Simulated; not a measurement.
Reactions of BH$_{7}$O$_{2}$Si$_{2}$ (`OBO[SiH2][SiH3]`).

Computed with an electronic-structure code on PBE0-D4/def2-TZVP structures; ΔE is electronic, products minus reactants. CCSD(T)/CBS is the MP2 limit (def2-TZVPP, def2-QZVPP) plus CCSD(T) − MP2 in def2-TZVPP, frozen cores. This one scheme is used for every species. DFT in def2-TZVPP. Elements past krypton have def2 core potentials. For I, Sn outer-core shells are correlated without core-valence functions, which leaves a few kJ/mol of doubt a bond. Each species was taken in one conformer, which may not be the lowest.

```csv
reaction,CCSD(T)/CBS(def2) (kJ/mol)
`OBO[SiH2][SiH3]` + NH₃ → `NBO` + `O[SiH2][SiH3]`,?
`OBO[SiH2][SiH3]` + H–F → `F[SiH2][SiH3]` + `OBO`,?
`OBO[SiH2][SiH3]` + `[NH2][AlH][OH]` → `[NH2][AlH][O][SiH2][SiH3]` + `OBO`,-24
`OBO[SiH2][SiH3]` + H₂O → `OBO` + `O[SiH2][SiH3]`,7
`OBO[SiH2][SiH3]` + `CSS` → `CSS[SiH2][SiH3]` + `OBO`,18
`OBO[SiH2][SiH3]` + `BNC=C` → `BN(C=C)[SiH2][SiH3]` + `OBO`,51
`OBO[SiH2][SiH3]` + `[F][SnH3]` → `O[BH][SnH2][F]` + `O[SiH2][SiH3]`,131
`OBO[SiH2][SiH3]` + HI → `[SiH3][SiH2]I` + `OBO`,-10
`OBO[SiH2][SiH3]` + HCl → `OBCl` + `O[SiH2][SiH3]`,45
`OBO[SiH2][SiH3]` + `N#CO` → `N#COBO` + `O[SiH2][SiH3]`,?
```

**Question.** Fill in the missing values. (An estimate is asked.)

**Answer.** Computed: `OBO[SiH2][SiH3]` + NH₃ → `NBO` + `O[SiH2][SiH3]`: +27.4 kJ/mol; `OBO[SiH2][SiH3]` + H–F → `F[SiH2][SiH3]` + `OBO`: -36.3 kJ/mol; `OBO[SiH2][SiH3]` + `N#CO` → `N#COBO` + `O[SiH2][SiH3]`: +14.9 kJ/mol.

Largest T1 diagnostic: 0.015, for `O[BH][SnH2][F]`.

Wall-clock times of runs on species here (2 to 16 atoms): PBE0-D4/def2-TZVPP single point (22 runs), 0.15 to 12 s each on 2 to 4 threads, plus one NVIDIA H100 GPU for one of the runs; PBE0-D4/def2-TZVP vibrational analysis (19 runs), 0.8 s to 2.8 min each on 2 to 4 threads, plus one NVIDIA H100 GPU for one of the runs. They ran on various AMD EPYC, Arm Neoverse and Intel Xeon processors (where recorded). Some hosts and some GPUs were shared, and the program was a development build.
